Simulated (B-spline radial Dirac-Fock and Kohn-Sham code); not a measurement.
**Cm³⁺: non-radiative channels of the N6 vacancy**

System: the Cm³⁺ ion, configuration [Rn] 5f7, inside a Watson sphere of charge -3 and radius 2.7 Å (a model of the Madelung potential; inside it an electron's potential energy is raised by 16.0 eV).

Level of theory: independent-particle radiative and Coulomb Auger rates from relativistic LDA hole-state orbitals, with Dirac-Fock energies; a B-spline atomic structure program. Kinetic energies are configuration averages from the vacuum level; the two-hole energies are estimated from single-hole states.

| transition | kinetic energy (eV) | width (meV) | share (%) |
| --- | --- | --- | --- |
| N6-O2O5 | 16.67 | 13.2 | 2.7 |
| N6-O1O6 | 61.19 | 35.4 | 7.3 |
| N6-O3O4 | 78.71 | 36.7 | 7.6 |
| N6-O3O5 | 91.18 | 29.8 | 6.1 |
| N6-O2O6 | 136.6 | 35.0 | 7.2 |
| N6-O3O6 | 208.9 | 54.8 | 11.3 |
| N6-O4O6 | 322.7 | 49.7 | 10.2 |
| N6-O5O6 | 333.0 | 72.8 | 15.0 |
| N6-O6O6 | 450.9 | 17.9 | 3.7 |
| N6-O6O7 | 452.3 | 29.5 | 6.1 |

The listed channels hold 77 % of the non-radiative rate. Summed by principal shells, of 0.485 eV in all: NOO 87.8 %, NOP 12.1 %.

Values without a named source are computed, but for edge energies of neutral atoms, which are taken from tables.
